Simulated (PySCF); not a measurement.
**Es⁵⁶⁺: ionisation energy**

Es⁵⁶⁺ [Kr] 4d7 (4F) → Es⁵⁷⁺ [Kr] 4d6 (5D), as a difference of total energies. Calculation: PySCF 2.14, in an uncontracted even-tempered set (18 s from 8 bohr⁻², ratio 2.5; 14 p from 10 bohr⁻², ratio 2.5; 8 d from 10 bohr⁻², ratio 2.5; 4 f from 48 bohr⁻², ratio 2.7; 3 g from 72 bohr⁻², ratio 2.7); scalar relativity by spin-free X2C-1e. Correlated levels: outer shells: [Ar] 3d10 frozen; virtual orbitals above 40 to 60 times the deepest correlated orbital energy dropped. The calculations carry no spin-orbit coupling.

```json
{"method": "UHF", "ionisation energy (eV)": "3562.3"}
{"method": "LDA", "ionisation energy (eV)": "3564.2"}
{"method": "PBE", "ionisation energy (eV)": "3564.6"}
{"method": "PBE0", "ionisation energy (eV)": "3564.6"}
{"method": "r2SCAN", "ionisation energy (eV)": "3564.4"}
{"method": "MP2 (outer shells)", "ionisation energy (eV)": "3562.6"}
{"method": "SCS-MP2 (outer shells)", "ionisation energy (eV)": "3562.7"}
```

Spin-orbit coupling is strong in these open shells (close to jj coupling). The scalar numbers leave it out and a first-order estimate fails, so it can dominate the gap to the real levels.

Breit and QED terms and the two-electron picture change are absent.

For comparison: 3535 ± 5 eV (theoretical estimate listed by NIST; NIST Atomic Spectra Database, ionization energies).
